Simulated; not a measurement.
All-electron atom: the plutonium ion Pu3+ in [Rn] 5f5. Method: scalar-relativistic Kohn-Sham, LDA (Slater exchange, Perdew-Zunger correlation), spin-unpolarised, spherical densities, finite nucleus; Fermi nuclear charge, rms radius 5.8948 fm; computed with a radial shooting solver on a logarithmic mesh with Libxc functionals.

Normalised radial functions P(r) = r R(r), r in bohr:

r               5d       5f       6d
0.0006241   0.0000   0.0000   0.0000
0.0007324   0.0000   0.0000   0.0000
0.0008526   0.0000   0.0000   0.0000
0.001001    0.0000   0.0000   0.0000
0.001165    0.0000   0.0000   0.0000
0.001367    0.0001   0.0000   0.0000
0.001591    0.0001   0.0000   0.0000
0.001867    0.0002   0.0000   0.0000
0.002174    0.0002   0.0000   0.0001
0.002551    0.0004   0.0000   0.0001
0.00297     0.0005   0.0000   0.0002
0.003485    0.0008   0.0000   0.0002
0.004057    0.0012   0.0000   0.0004
0.004724    0.0018   0.0000   0.0006
0.005543    0.0027   0.0000   0.0008
0.006453    0.0040   0.0000   0.0012
0.007573    0.0060   0.0001   0.0019
0.008816    0.0088   0.0001   0.0028
0.01035     0.0131   0.0002   0.0041
0.01204     0.0192   0.0003   0.0060
0.01413     0.0283   0.0005   0.0089
0.01645     0.0405   0.0008   0.0127
0.01931     0.0585   0.0015   0.0184
0.02248     0.0820   0.0025   0.0257
0.02638     0.1149   0.0042   0.0360
0.03071     0.1555   0.0070   0.0488
0.03575     0.2061   0.0114   0.0646
0.04195     0.2694   0.0187   0.0844
0.04884     0.3366   0.0294   0.1054
0.05731     0.4084   0.0464   0.1278
0.06672     0.4672   0.0699   0.1460
0.0783      0.5034   0.1045   0.1569
0.09115     0.4953   0.1484   0.1538
0.107       0.4229   0.2067   0.1303
0.1245      0.2816   0.2721   0.0852
0.1461      0.0591   0.3458   0.0147
0.1701     -0.1987   0.4109  -0.0663
0.1981     -0.4557   0.4581  -0.1458
0.2324     -0.6569   0.4710  -0.2056
0.2706     -0.7159   0.4329  -0.2182
0.3175     -0.5914   0.3286  -0.1703
0.3696     -0.2944   0.1675  -0.0680
0.4338      0.1522  -0.0555   0.0781
0.505       0.6108  -0.2953   0.2176
0.5926      1.0140  -0.5431   0.3196
0.6899      1.2354  -0.7408   0.3386
0.8096      1.2622  -0.8812   0.2602
0.9425      1.1182  -0.9376   0.1020
1.106       0.8612  -0.9192  -0.1191
1.288       0.5945  -0.8424  -0.3398
1.499       0.3636  -0.7275  -0.5318
1.759       0.1887  -0.5870  -0.6711
2.048       0.0878  -0.4519  -0.7271
2.403       0.0332  -0.3213  -0.7036
2.798       0.0110  -0.2161  -0.6147
3.283       0.0027  -0.1300  -0.4764
3.822       0.0006  -0.0723  -0.3332
4.485       0.0001  -0.0343  -0.1999
5.222       0.0000  -0.0146  -0.1065
6.128       0.0000  -0.0050  -0.0462
7.133       0.0000  -0.0015  -0.0173
8.371       0.0000  -0.0003  -0.0049
9.745       0.0000  -0.0001  -0.0011

5d: eigenvalue -133.71 eV, 2 radial nodes at r = 0.152, 0.412 bohr, <r> = 0.841 bohr, 90 % of the charge inside 1.22 bohr. 5f: eigenvalue -28.598 eV, 1 radial node at r = 0.418 bohr, <r> = 1.29 bohr, 90 % of the charge inside 2.06 bohr. 6d (empty): eigenvalue -22.984 eV, 3 radial nodes at r = 0.150, 0.399, 1.02 bohr, <r> = 2.45 bohr, 90 % of the charge inside 3.59 bohr.

Cost: the calculation behind this needed 0.26 s of wall time on one thread (processor not recorded).
